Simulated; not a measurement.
Question: Coherent X-ray form factor from a spherical all-electron density. Calculated with a radial shooting solver on a logarithmic mesh with Libxc functionals: scalar-relativistic Kohn-Sham, PBE, spin-polarised, spherical densities, finite nucleus; Fermi nuclear charge, rms radius of each element as measured or else 0.836 A^(1/3) + 0.57 fm.

| sin(theta)/lambda (1/angstrom) | f0 (electrons) |
|---|---|
| 0.05 | 44.953 |
| 0.1 | 44.814 |
| 0.15 | 44.584 |
| 0.2 | 44.265 |
| 0.25 | 43.860 |
| 0.3 | 43.372 |
| 0.4 | 42.171 |
| 0.5 | 40.704 |
| 0.6 | 39.023 |
| 0.8 | 35.245 |
| 1 | 31.279 |
| 1.25 | 26.614 |
| 1.5 | 22.691 |
| 2 | 17.398 |

The species is in the configuration that NIST lists as its ground one. Which atom or ion scatters so?

Answer: The thorium ion Th45+, [Kr] 4d9. Extrapolating in s^2 from the first two rows gives f0(0) = 45.0, near the electron count 45; among species with that count, the fall with angle is slower the higher Z, and the table is that of Z = 90; from so few rows the species is fixed only to a neighbour or two.

The run behind this took 0.19 s (wall time) on one thread (processor not recorded).
